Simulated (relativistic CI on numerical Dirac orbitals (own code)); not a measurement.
**Calculated levels, Bh93+**

These numbers are calculated, not measured: Dirac-Coulomb-Breit CI, KLI orbitals optimised for each configuration, model QED, unscaled Slater integrals (own radial code, finite nucleus).

Configurations in the expansion (outside the closed core [Ne]): 3s²3p², 3s²3p3d, 3s3p³, 3s²3d², 3p⁴, 3s3p²3d, 3p²3d², 3s3p3d², 3p³3d, 3s²3d4s, 3s²3p4s, 3s²3d4p, 3s²3p4p, 3s3p3d4s, 3p³4s, 3s²3p4d, 3s3p3d4p, 3s²3p4f, 3p³4p, 3s3p²4s, 3p²3d4s, 3s3p²4p, 3p²3d4p, 3s²4s², 3s3p²4d, 3s3p²4f, 3s²3p5s, 3s²4s4p, 3s²3p5p, 3s²3p5d, 3s²4p², 3s²3p5f, 3s²3p5g, 3s3p4s², 3s3p4s4p, 3s²3p6s. Levels of other configurations are missing.

The lowest level is 3s²3p² ³P0, with 67 % of that term; Hund's rules for 3s²3p² give ³P with J = 0, in agreement.

```csv
No.,Configuration,Term,J,E (Ry),%,Next component (%),Lifetime (s)
1,3s²3p²,³P,0,0.000,67,33 ¹S,
2,3s²3p²,³P,1,169.264,100,,1.52e-11
3,3s²3p²,¹D,2,170.193,66,34 ³P,1.38e-10
4,3s3p³(2P°),³P°,2,192.437,47,23 ⁵S°,1.28e-11
5,3s3p³(2P°),¹P°,1,194.821,21,20 ³D°,8.93e-14
6,3s²3p3d,³F°,2,194.981,72,19 ¹D°,3.11e-11
7,3s²3p3d,³D°,1,201.670,34,22 ¹P°,5.10e-15
8,3s3p²(1S)<2S>3d,³D,1,218.826,49,33 ⁵F,6.79e-12
9,3s3p²(1S)<2S>3d,³D,2,219.787,30,17 ³F,6.17e-12
10,3s²3p3d,³P°,2,229.927,48,35 ³D°,3.85e-13
11,3s²3p3d,³F°,3,230.263,46,32 ¹F°,4.62e-13
12,3s3p²(1S)<2S>3d,³D,3,253.244,39,16 ⁵D,4.52e-13
13,3s3p²(1S)<2S>3d,³D,2,255.079,27,24 ³F,4.24e-13
14,3s²3p²,³P,2,340.630,66,33 ¹D,3.63e-12
15,3s²3p²,¹S,0,343.040,66,32 ³P,4.51e-12
16,3s3p³(2D°),³D°,2,360.186,50,43 ⁵S°,5.85e-14
17,3s3p³(2D°),³D°,3,362.573,94,3 3s²3p3d ³F°,8.69e-14
18,3s3p³(2P°),³P°,0,363.329,74,25 3s²3p3d ³P°,6.62e-14
19,3s3p³(2D°),¹D°,2,364.702,43,22 3s²3p3d ³D°,2.91e-14
20,3s3p³(2P°),³P°,1,365.155,21,21 3s²3p3d ³P°,4.86e-14
21,3s3p³(2P°),³P°,1,367.220,36,25 ³S°,8.07e-15
22,3s²3p3d,³F°,3,368.989,49,38 ¹F°,1.20e-14
23,3s²3p3d,³P°,0,370.590,74,25 3s3p³ ³P°,7.27e-15
24,3s²3p3d,³P°,1,370.668,34,25 ³D°,5.48e-15
25,3s3p³(2D°),¹D°,2,370.948,34,27 3s²3p3d ³D°,4.60e-15
26,3s3p²(3P)<4P>3d,⁵F,2,384.675,37,23 ³F,3.46e-13
27,3s3p²(3P)<4P>3d,⁵D,0,385.211,77,17 ³P,1.81e-12
28,3s3p²(3P)<4P>3d,⁵D,1,385.444,47,24 ⁵F,4.10e-13
29,3s3p²(3P)<4P>3d,⁵F,3,386.149,39,36 ³F,3.51e-13
30,3s3p²(1D)<2D>3d,³G,4,388.241,33,27 ³F,3.91e-12
```

Energies count from the lowest computed level; ° marks odd parity; lifetimes are radiative, by E1, M1, E2, M2 decay to levels of this space only. Percentages are summed over parent terms; the parents shown are those of the largest component, closed shells are left out there, and <> holds an intermediate term.

The mean weight of the leading LS term, summed over parents, in these 30 levels is 51 %, and that of the leading jj configuration (from the same eigenvectors) 89 %, so jj coupling describes them better and the LS labels are nominal.

At this charge energies of transitions that change n are usually good to better than 1 %, and those within a shell (Δn = 0) to a few per cent.

LS names give the leading component of a level, which can be under half, so a name can repeat, a term be missing and a line seem to break the LS rules.

Time and hardware: the calculation behind this took 2.4 s on one thread (processor not recorded).
